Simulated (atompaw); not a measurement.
# lawrencium: PAW (atompaw) pseudisation with PBE, scalar-relativistic reference atom.

| Item | Value |
| --- | --- |
| Element | Lr |
| Generator | atompaw 4.2.0.5 |
| Type | PAW |
| Functional | PBE |
| Relativity | scalar-relativistic |
| Frozen core | [Xe] 4f14 5d10 6s2 |
| Valence charge | 23 |
| Reference configuration | 5f14 6p6 6d0.5 7s1.5 7p1 |
| Partial waves | 7s (bound): rc 2.65 bohr; 7s channel at 1.5 Ry: rc 2.65 bohr; 6p (bound): rc 2.30 bohr; 7p (bound): rc 2.25 bohr; 6d (bound): rc 2.25 bohr; 6d channel at 1.55 Ry: rc 2.25 bohr; 5f (bound): rc 1.20 bohr; 5f channel at 2.7 Ry: rc 1.20 bohr |
| Local potential | troulliermartins scheme with l = 4 at 0 Ry, radius 2.05 bohr |
| Core correction | smooth core density matched at 1.70 bohr |
| Augmentation charge | sinc compensation charge, radius 2.50 bohr; PAW radius 2.65 bohr; waves and projectors: custom polynom2 7 10 vanderbiltortho |

All-electron outer shells of the reference configuration (PBE, scalar-relativistic, ld1.x):

```csv
shell,level (eV),outermost node (bohr),outermost maximum (bohr)
5d,-160.17,0.36,0.64
6s,-73.23,0.62,1.07
6p,-31.94,0.72,1.32
5f,-13.89,0.35,0.76
7s,-6.43,1.40,2.83
6d,-2.75,0.86,2.04
7p,-1.87,1.85,4.33
```

Results:

```json
{"Ghost test": "ghost state, extra bound levels that the all-electron valence spectrum of the same l lacks: s at -122.3 eV (other channels not judged); a true bound ghost makes a file unfit for plane-wave use (spherical-Bessel basis up to 400 Ry, 20 bohr box)", "Lowest eigenvalue of the overlap operator": "0.34 (s channel)", "Overlap eigenvalues printed by atompaw (projector basis)": "0.0697, 0.317, 3.41, 4.06, 60.8, 219, 680, 4.59e+05", "Share of each valence orbital outside the PAW sphere": "7s 71 %, 6p 3 %, 7p 95 %, 6d 50 %, 5f 1 %"}
```

Generation and tests took about 25 s on one core of a shared server CPU.
